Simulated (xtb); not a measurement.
xtb input (GFN2-xTB):

```bash
xtb mol.xyz --gfn 2 --sp --chrg 1 --uhf 0
```
mol.xyz:
```
2

Ca    -0.00000000    -0.00000000    -1.07099997
Cl     0.00000000     0.00000000     1.25999996
```

End of the output:

```
         :::::::::::::::::::::::::::::::::::::::::::::::::::::
         ::                     SUMMARY                     ::
         :::::::::::::::::::::::::::::::::::::::::::::::::::::
         :: total energy              -4.589593404888 Eh    ::
         :: gradient norm              0.003795300197 Eh/a0 ::
         :: HOMO-LUMO gap              1.776283756665 eV    ::
         ::.................................................::
         :: SCC energy                -4.593555954626 Eh    ::
         :: -> isotropic ES            0.173700276107 Eh    ::
         :: -> anisotropic ES         -0.002844897941 Eh    ::
         :: -> anisotropic XC         -0.000656104627 Eh    ::
         :: -> dispersion             -0.000992789078 Eh    ::
         :: repulsion energy           0.003962549738 Eh    ::
         :: add. restraining           0.000000000000 Eh    ::
Note: The following floating-point exceptions are signalling: IEEE_UNDERFLOW_FLAG IEEE_DENORMAL
normal termination of xtb
         :: total charge               1.000000000001 e     ::
         :::::::::::::::::::::::::::::::::::::::::::::::::::::

           -------------------------------------------------
          |                Property Printout                |
           -------------------------------------------------

    * Orbital Energies and Occupations

         #    Occupation            Energy/Eh            Energy/eV
      -------------------------------------------------------------
         1        2.0000           -1.2658224             -34.4448
         2        2.0000           -0.7007328             -19.0679
         3        2.0000           -0.6689366             -18.2027
         4        2.0000           -0.6689366             -18.2027 (HOMO)
         5                         -0.6036594             -16.4264 (LUMO)
         6                         -0.4289994             -11.6737
         7                         -0.4289994             -11.6737
         8                         -0.2956092              -8.0439
         9                         -0.2137546              -5.8166
        10                         -0.2137546              -5.8166
        11                         -0.2131616              -5.8004
        12                         -0.2085945              -5.6761
        13                         -0.2085945              -5.6761
        14                         -0.1959643              -5.3325
        15                         -0.1959643              -5.3325
       ...                                ...                  ...
        18                          0.1575353               4.2868
      -------------------------------------------------------------
                  HL-Gap            0.0652772 Eh            1.7763 eV
             Fermi-level           -0.6361810 Eh          -17.3114 eV

     #   Z          covCN         q      C6AA      α(0)
     1  20 Ca       0.696     0.794  1262.720   142.729
     2  17 Cl       0.696     0.206    92.875    14.739

 Mol. C6AA /au·bohr⁶  :       1835.535407
 Mol. C8AA /au·bohr⁸  :     231556.519243
 Mol. α(0) /au        :        157.468557

Wiberg/Mayer (AO) data.
largest (>0.10) Wiberg bond orders for each atom

 ---------------------------------------------------------------------------
     #   Z sym  total        # sym  WBO       # sym  WBO       # sym  WBO
 ---------------------------------------------------------------------------
     1  20 Ca   1.707 --     2 Cl   1.707
     2  17 Cl   1.707 --     1 Ca   1.707
 ---------------------------------------------------------------------------

Topologies differ in total number of bonds
Writing topology from bond orders to xtbtopo.mol

molecular dipole:
                 x           y           z       tot (Debye)
 q only:        0.000       0.000      -1.117
   full:        0.000      -0.000      -1.572       3.996
molecular quadrupole (traceless):
                xx          xy          yy          xz          yz          zz
 q only:       -2.210       0.000      -2.210       0.000       0.000       4.420
  q+dip:       -4.165       0.000      -4.165      -0.000      -0.000       8.330
   full:       -3.110      -0.000      -3.110      -0.000      -0.000       6.219

           -------------------------------------------------
          | TOTAL ENERGY               -4.589593404888 Eh   |
          | GRADIENT NORM               0.003795300197 Eh/α |
          | HOMO-LUMO GAP               1.776283756665 eV   |
           -------------------------------------------------

------------------------------------------------------------------------
------------------------------------------------------------------------
 total:
 SCF:
```
